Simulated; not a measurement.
# An elementary step

Start structure (Si2NH8OF3, closed shell), relaxed at PBE0-D4/def2-TZVP:

Si1  (-0.214, 0.685, -0.493)
Si2  (-1.739, -0.481, 0.876)
F3  (-0.520, -0.325, -1.775)
F4  (0.423, 1.446, 0.873)
O5  (-0.552, 2.067, -1.320)
H6  (1.792, -0.713, -0.267)
N7  (1.626, 0.155, -0.784)
H8  (0.431, -1.969, 1.206)
F9  (1.322, -2.116, 0.941)
H10  (-2.277, 0.325, 2.004)
H11  (-1.032, -1.627, 1.571)
H12  (-2.859, -1.138, 0.154)
H13  (-0.452, 2.853, -0.779)
H14  (2.268, 0.860, -0.436)
H15  (1.785, -0.023, -1.771)
(Å)

The step: Si₂NH₇OF₂ ([NH3][Si]([OH])([F])([F])[SiH3]) + HF → SiNH₄OF₃ ([NH3][Si]([OH])([F])([F])[F]) + SiH₄; bonds formed: Si1–F9, Si2–H8; bonds broken: Si1–Si2, H8–F9. Program: an electronic-structure code. Basis: def2-TZVPP and def2-QZVPP. Cores are frozen in the correlated methods. Extrapolation: Hartree–Fock as exp(−7.88 √X), correlation as X^−2.97. Energies below are by CCSD(T) at an estimated basis limit (MP2 extrapolated from triple and quadruple zeta, plus CCSD(T) − MP2 in triple zeta).

Problem. What are the electronic barrier and the energy of the step, from the start structure to the end structure? (An estimate is asked for; the value comes from the calculation.)

Solution. The calculation gives: Barrier 24.50 kcal/mol; step energy -39.76 kcal/mol (downhill); reverse barrier, their difference, 64.27 kcal/mol. Barrier and step energy count from the start structure, the reverse barrier from the end structure.

The saddle point: One imaginary mode of 875i cm⁻¹.
```
   pair  start (Å)  saddle (Å)  end (Å)
 Si1–F9       3.50        2.00     1.61
 Si2–H8       2.65        1.89     1.48
Si1–Si2       2.36        2.57     4.10
  H8–F9       0.94        1.13     3.23
```

Zero-point energy (harmonic, PBE0-D4): ZPE is 61.66 kcal/mol at the start and 59.36 kcal/mol at the saddle, so the barrier goes from 24.50 to 22.21 kcal/mol.

The T1 diagnostic stays at or below 0.013.

Labels in which every atom is bracketed show which atoms are joined, not bond orders.

For scale, one of the runs: CCSD(T)/def2-TZVPP, 351 basis functions, launched by `dft run in.yaml --threads 4 --pin off --events-out ev --progress --plain --max-ram 66560MiB --backend cuda --devices 0, --max-vram 37GiB`. Hardware: 4 CPU threads of an AMD EPYC 7R13 and a share of one NVIDIA H100, shared host. Wall time 28 s; peak host memory 0.86 GiB.
